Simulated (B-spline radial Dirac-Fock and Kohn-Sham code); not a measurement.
Method: configuration-average Dirac-Fock orbitals. Computed with an atomic code on a B-spline grid.

**Question.** This computed X-ray form factor belongs to an atom or ion in its tabulated ground configuration. Which?

```
sin θ/λ (Å⁻¹)      f₀
          0.1  84.858
          0.3  67.767
          0.9  37.924
            1  34.941
          1.6  22.267
          1.8  19.517
          2.5  14.174
            3  12.139
            4   8.631
```

**Answer.** Pa²⁺, with 89 electrons in [Rn] 5f2 6d1. f₀ tends to the number of electrons as s goes to zero, which the first rows give only roughly, and the rate of fall reflects the nuclear charge, 91.

**Question.** This computed X-ray form factor belongs to an atom or ion in its tabulated ground configuration. Which?

| sin θ/λ (Å⁻¹) | f₀ |
| --- | --- |
| 0.05 | 59.885 |
| 0.15 | 58.981 |
| 0.2 | 58.206 |
| 0.4 | 53.294 |
| 0.5 | 50.025 |
| 0.8 | 39.073 |
| 1 | 32.288 |
| 1.2 | 26.720 |
| 1.4 | 22.519 |

**Answer.** At²⁵⁺, with 60 electrons in [Kr] 4d10 4f14. f₀ tends to the number of electrons as s goes to zero, which the first rows give only roughly, and the rate of fall reflects the nuclear charge, 85.
